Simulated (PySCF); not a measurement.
trans-PdH2(CNMe)2, C₄H₈N₂Pd (singlet state).
Bonds: Pd1–C3, Pd1–C10, C3–N4, N4–C5, C10–N11, N11–C12. Hydrogens: H2, H9 on Pd1; H6, H7, H8 on C5; H13, H14, H15 on C12.

Computed by this run: PBE0-D3(BJ)/def2-SVP geometry optimisation, gas phase, def2 core potentials past Kr (PySCF 2.14.0); density fitting, grid level 1; the optimiser is geomeTRIC in internal coordinates, started from a GFN2-xTB structure with every atom displaced at random (about 0.03 Å).

Step 2: E = -10722.4430 eV
```
atom  x, y, z in Å  |  force x, y, z in eV/Å
Pd1    -0.0047   -0.0056    0.0097   -0.003   0.115  -0.001
H2      1.6298    0.0025    0.0043   -0.026  -0.005  -0.009
C3      0.0114    1.9266   -0.0118    0.300  -0.244   0.065
N4      0.1129    3.0894   -0.0036   -0.301   0.164  -0.047
C5      0.0085    4.4891   -0.0200    0.106   0.066  -0.066
H6      0.8088    4.9256   -0.6384   -0.060  -0.035  -0.020
H7      0.1195    4.8870    0.9982   -0.045  -0.006   0.056
H8     -0.9713    4.7936   -0.4236    0.081  -0.002   0.035
H9     -1.6340   -0.0125    0.0250   -0.038  -0.005  -0.011
C10    -0.0054   -1.9299    0.0253   -0.058  -0.121  -0.012
N11    -0.0258   -3.0981    0.0226    0.058   0.091   0.006
C12    -0.0175   -4.5002    0.0182   -0.043  -0.024   0.008
H13    -0.0875   -4.8731   -1.0131    0.073   0.002  -0.057
H14    -0.8838   -4.8894    0.5709   -0.020   0.004   0.085
H15     0.9064   -4.8811    0.4802   -0.025   0.002  -0.032
```

Step 3: E = -10722.4524 eV
```
atom  x, y, z in Å  |  force x, y, z in eV/Å
Pd1     0.0013   -0.0003    0.0070    0.095  -0.101   0.002
H2      1.6364   -0.0108   -0.0009   -0.035   0.006  -0.003
C3      0.0365    1.9228   -0.0074    0.137   0.070   0.037
N4      0.1057    3.0893   -0.0035   -0.209   0.031  -0.034
C5      0.0047    4.4910   -0.0184    0.047  -0.075  -0.001
H6      0.8007    4.9222   -0.6427    0.000   0.015  -0.001
H7      0.1083    4.8833    1.0038    0.003   0.012   0.001
H8     -0.9739    4.7959   -0.4200    0.024   0.007   0.008
H9     -1.6289   -0.0026    0.0184   -0.029   0.022  -0.004
C10    -0.0057   -1.9307    0.0203   -0.068   0.053  -0.013
N11    -0.0249   -3.0978    0.0201    0.046  -0.036   0.004
C12    -0.0237   -4.5008    0.0193    0.012   0.007   0.004
H13    -0.0820   -4.8737   -1.0140   -0.012  -0.004   0.006
H14    -0.8882   -4.8820    0.5832    0.004  -0.009  -0.007
H15     0.9008   -4.8820    0.4789   -0.013   0.003   0.001
```

Step 4: E = -10722.4567 eV
```
atom  x, y, z in Å  |  force x, y, z in eV/Å
Pd1     0.0164    0.0001    0.0047    0.048  -0.139   0.002
H2      1.6485   -0.0403   -0.0046   -0.007   0.026   0.001
C3      0.0518    1.9233   -0.0035    0.080   0.098   0.014
N4      0.0908    3.0912   -0.0034   -0.134  -0.001  -0.019
C5     -0.0027    4.4929   -0.0169    0.019  -0.083   0.016
H6      0.7924    4.9211   -0.6438    0.024   0.020   0.009
H7      0.0990    4.8839    1.0062    0.025   0.011  -0.011
H8     -0.9790    4.8032   -0.4172   -0.015   0.009  -0.008
H9     -1.6157    0.0237    0.0131   -0.009   0.012   0.001
C10    -0.0046   -1.9322    0.0147   -0.055   0.094  -0.010
N11    -0.0234   -3.0992    0.0169    0.026  -0.055   0.002
C12    -0.0279   -4.5025    0.0206    0.046   0.025   0.003
H13    -0.0829   -4.8783   -1.0119   -0.040  -0.006   0.014
H14    -0.8914   -4.8785    0.5890   -0.006  -0.014  -0.028
H15     0.8958   -4.8846    0.4802   -0.001   0.001   0.014
```

**Question.** Estimate the geometry and energy of step 5. (The exact step hangs on the optimiser's Hessian estimate; all steps are aligned on step 4, rigid shifts and turns removed.)

**Answer.** E = -10722.4595 eV, largest force 0.071 eV/Å
```
atom  x, y, z in Å  |  force x, y, z in eV/Å
Pd1     0.0262   -0.0030    0.0026   -0.003  -0.047   0.000
H2      1.6559   -0.0297   -0.0077    0.022  -0.014   0.004
C3      0.0612    1.9231    0.0009   -0.035   0.040  -0.009
N4      0.0671    3.0911   -0.0036   -0.032  -0.016   0.002
C5     -0.0060    4.4924   -0.0155   -0.004  -0.024   0.008
H6      0.7935    4.9114   -0.6435    0.027   0.010   0.017
H7      0.0999    4.8826    1.0076    0.032   0.003  -0.010
H8     -0.9773    4.8185   -0.4148   -0.027   0.003  -0.014
H9     -1.6077    0.0270    0.0084    0.009   0.007   0.004
C10    -0.0087   -1.9341    0.0076    0.018   0.068  -0.003
N11    -0.0232   -3.1014    0.0127   -0.006  -0.040  -0.002
C12    -0.0294   -4.5046    0.0221    0.044   0.023   0.006
H13    -0.0853   -4.8854   -1.0085   -0.038  -0.004   0.009
H14    -0.8926   -4.8781    0.5924   -0.012  -0.010  -0.026
H15     0.8938   -4.8859    0.4834    0.005   0.001   0.013
```

The energy changes by -0.0028 eV. The first-order estimate −F·Δx gives -0.0052 eV and the mean of the old and new forces, exact on a quadratic surface, -0.0028 eV. The step makes an angle of 64° with the force vector and moves no atom by more than 0.024 Å.

The cost below is that of the whole optimisation. On one thread, Arm Neoverse N1 (aarch64), shared host, this took 3.0 min of wall time and 0.58 GiB of memory at its peak.
